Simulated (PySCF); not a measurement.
System: sum formula NH4F, charge 0, multiplicity 1. SMILES: F.N
Coordinates optimised at B3LYP-D3(BJ)/def2-TZVP (unnamed code):
```xyz
6

N      0.1284     1.0294    -0.6349
H     -0.2045     0.9143    -1.5858
H     -0.3964     1.7863    -0.2109
H      1.1015     1.3113    -0.6779
F     -0.1501    -1.2032     0.7421
H     -0.0485    -0.3888     0.2398
```
Charge 0, spin multiplicity 1.

Dispersion corrections to the total energy (kcal/mol) from the dftd3 and dftd4 libraries through PySCF: D3(BJ) without and D4 with the three-body term, each with the damping fitted for the functional named.

```csv
functional,D3(BJ),D4
r2SCAN,-0.27,___
BHLYP,-1.17,-0.69
HSE06,___,-0.53
TPSSh,-1.09,-0.87
CAM-B3LYP,-0.65,-0.56
HF,-9.58,-2.94
TPSS,-1.23,___
```

Task: Complete the blanks.

Result: 
- r2SCAN, D4: -0.18
- HSE06, D3(BJ): -0.54
- TPSS, D4: -0.96
